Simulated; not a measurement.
Calculated with an electronic-structure code (gas phase, PBE0-D4/def2-TZVP geometries, no zero-point term in ΔE). CCSD(T)/CBS adds triple-zeta CCSD(T) − MP2 to the extrapolated MP2 energy (def2 sets, frozen cores). Functionals use def2-TZVPP. For Ge outer-core shells are correlated without core-valence functions, which leaves a few kJ/mol of doubt a bond. Scalar relativity is left out up to krypton.

Reaction (germylene loss): `ClB1C[SiH]1[GeH3]` → `ClB1C[SiH2]1` + `[GeH2]`

| level | ΔE (kJ/mol) |
| --- | --- |
| B2PLYP | 185.5 |
| SCS-MP2/def2-TZVPP | 197.7 |
| HF/CBS(def2) | 156.8 |
| CCSD/CBS(def2) | 191.0 |

Problem. What does CCSD(T)/CBS give? (Best estimate.)

Solution. Computed: +197.8 kJ/mol. The listed levels differ from it by -12.3, -0.1, -41.0, -6.8 kJ/mol.

Largest T1 diagnostic among the species: 0.013.

The D4 term adds +13.3 kJ/mol with B3LYP and +7.5 kJ/mol with PBE0; it sums over pairs of atoms, weighted by their polarisabilities, and B3LYP, whose exchange is more repulsive, gets the larger term. From PBE to PBE0 (25 % exact exchange), in def2-TZVPP and without D4, ΔE moves by +7.8 kJ/mol. In def2-TZVPP, CCSD(T) changes the Hartree–Fock value by +42.2 kJ/mol (the triples alone add +6.8 kJ/mol) and MP2 changes it by +56.9 kJ/mol.

B3LYP here is the variant with VWN-RPA as its local correlation; programs differ in this.

CCSD(T)/CBS has its own doubt, a few kJ/mol and more with outer-core shells, so smaller differences from it don't rank the levels.

Wall times of runs on species here (3 to 11 atoms): PBE0-D4/def2-TZVPP single point (3 runs), 0.55 to 5.5 s each; CCSD(T)/def2-TZVPP single point (3 runs), 1.2 s to 3.3 min each. They ran on 2 to 4 threads of Arm Neoverse V2 or Intel Xeon Platinum 8259CL (where recorded). Some hosts were shared, so the times are rough. The program was a development build.
